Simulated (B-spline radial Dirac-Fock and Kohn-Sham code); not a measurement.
K-line shifts caused by a second vacancy in Fm⁶⁺

System: fermium as Fm⁶⁺, configuration [Rn] 5f8.

Method: relaxed Dirac-Fock hole states (ΔSCF) with Breit and QED corrections and a finite nucleus. Computed with a radial B-spline solver. Each two-hole energy is an average over J within one jj subconfiguration, not an observable level; in light atoms, where LS coupling holds, the j-resolved values are not observed lines, and for a K spectator the Kα1 hypersatellite is nearly forbidden. Electron correlation is not included.

Lines without a spectator: Kα2 (K-L2) 115276.8 eV, Kα1 (K-L3) 121051.1 eV, Kβ3 (K-M2) 135131.0 eV, Kβ1 (K-M3) 136500.9 eV. Shifts in eV with one spectator hole (a dash: not computed, or left out as unreliable):

```
spectator hole      Kα2      Kα1      Kβ3      Kβ1
        K (1s)  +1639.2  +1892.4  +2164.2  +2225.7
    L2 (2p1/2)   +244.2   +369.8        –   +607.3
    L3 (2p3/2)   +116.6   +152.9   +337.6        –
    M2 (3p1/2)        –    +65.8   +105.2   +127.2
    M3 (3p3/2)   +20.78        –    +65.7    +71.1
    M4 (3d3/2)    +5.28    +3.98        –        –
    M5 (3d5/2)    -1.26    +5.36        –        –
```

Run: 93 s of CPU time on 1 thread of Neoverse-N1 (shared host), peak memory 0.62 GiB.
